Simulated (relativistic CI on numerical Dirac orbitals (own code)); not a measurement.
# Og2+: what numerical and physical settings do to a radial Dirac CI calculation

Reference input:

```
atom Og  Z=118  charge=2  electrons=116
nucleus A=295  rms_radius_fm=6.1352
hamiltonian dirac-coulomb  breit=on  qed=on  c_scale=1
orbitals kli  potential=per-configuration
slater_scale 1
correlation none
mixing on
grid step=0.0125 r_max=131.3
scf mixing=0.4 start=green max_iterations=150 tolerance=2e-08 node_fill=0.05
configurations
  [Rn] 5f14 6d10 7s2 7p4
  [Rn] 5f14 6d10 7s2 7p3 7d
  [Rn] 5f14 6d10 7s2 7p3 8s
  [Rn] 5f14 6d10 7s 7p5
  [Rn] 5f14 6d10 7s2 7p3 7f
end
```

Computed lowest total energy -54638.15682 Ha, first excitation 13077.9 cm⁻¹, 63 SCF steps. Runs with settings changed; * marks those that are bad on purpose:

```
                                      Changed    Outcome  Lowest level    ΔE (Ha)  First excitation (cm⁻¹)  SCF steps                                                            Message
     grid step 0.03, nuclear radius 7.9758 fm  converged    7s²7p⁴ ³P2        101                  13080.9         63                                                                   
Breit term off, SCF mixing 0.9, QED terms off  converged    7s²7p⁴ ³P2       -167                  13082.5         52                                                                   
                              grid step 0.006  converged    7s²7p⁴ ³P2  -0.000418                  13077.9         63                                                                   
                 start potential thomas-fermi  converged    7s²7p⁴ ³P2  -1.39e-09                  13077.9         61                                                                   
             node fill of the KLI weights 5 *  converged    7s²7p⁴ ³P2        1.1                  12319.1         67                                                                   
          configuration list: no such shell *    refused                                                            0  configuration [Rn] 5f14 6d10 7s2 7p3 2d: l must be smaller than n
```

With so few configurations and no correlation, terms lie too far apart (by 10 to 50 % near neutrality), their order can be wrong, and levels of other configurations are missing.
